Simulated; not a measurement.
Reactions of BH$_{6}$NOSSi (`NB(S)O[SiH3]`).

Calculated with an electronic-structure code (gas phase, PBE0-D4/def2-TZVP geometries, no zero-point term in ΔE). CCSD(T)/CBS is the MP2 limit (def2-TZVPP, def2-QZVPP) plus CCSD(T) − MP2 in def2-TZVPP, frozen cores. This one scheme is used for every species. Functionals use def2-TZVPP. B3LYP here is the variant with VWN-RPA as its local correlation; programs differ in this. For Br outer-core shells are correlated without core-valence functions, which leaves a few kJ/mol of doubt a bond. Scalar relativity is left out up to krypton. One conformer a species, not always the lowest.

| reaction | r2SCAN-D4 (kJ/mol) | B3LYP-D4 (kJ/mol) | PBE-D4 (kJ/mol) | CCSD(T)/CBS(def2) (kJ/mol) |
| --- | --- | --- | --- | --- |
| `NB(S)O[SiH3]` + CH₄ → `CB(N)S` + `O[SiH3]` | 115 | 119 | 107 | 113 |
| `NB(S)O[SiH3]` + HCl → `NB(S)Cl` + `O[SiH3]` | 29 | 35 | 24 | 32 |
| `NB(S)O[SiH3]` + `CCBS` → `NB(S)S` + `CCBO[SiH3]` | 13 | 12 | 12 | 11 |
| `NB(S)O[SiH3]` + HBr → `NB(Br)O[SiH3]` + H₂S | -27 | -27 | -25 | -30 |
| `NB(S)O[SiH3]` + CH₃OH → `COB(N)O[SiH3]` + H₂S | -60 | -63 | -51 | -61 |
| `NB(S)O[SiH3]` + H₂S → `NB(S)S` + `O[SiH3]` | 54 | 61 | 46 | 56 |
| `NB(S)O[SiH3]` + NH₃ → `NB(N)O[SiH3]` + H₂S | -23 | -26 | -18 | -24 |
| `NB(S)O[SiH3]` + H₂ → `NBS` + `O[SiH3]` | 90 | 90 | 82 | 87 |
| `NB(S)O[SiH3]` + H–F → `FB(S)O[SiH3]` + NH₃ | -45 | -41 | -38 | -36 |
| `NB(S)O[SiH3]` + `C[SiH](N)N` → `CB(N)O[SiH3]` + `N[SiH](N)S` | -19 | -18 | -19 | -19 |

Largest T1 diagnostic: 0.013, for `FB(S)O[SiH3]`.

Wall times of runs on species here (2 to 14 atoms): PBE-D4/def2-TZVPP single point (23 runs), 0.1 to 5.5 s each on 2 to 4 threads, plus one NVIDIA H100 GPU for one of the runs; PBE0-D4/def2-TZVP vibrational analysis (22 runs), 0.15 s to 4.3 min each on 2 to 4 threads, plus one NVIDIA H100 GPU for one of the runs. They ran on various AMD EPYC and Arm Neoverse processors (where recorded). Some hosts and some GPUs were shared, so the times are rough. The program was a development build.
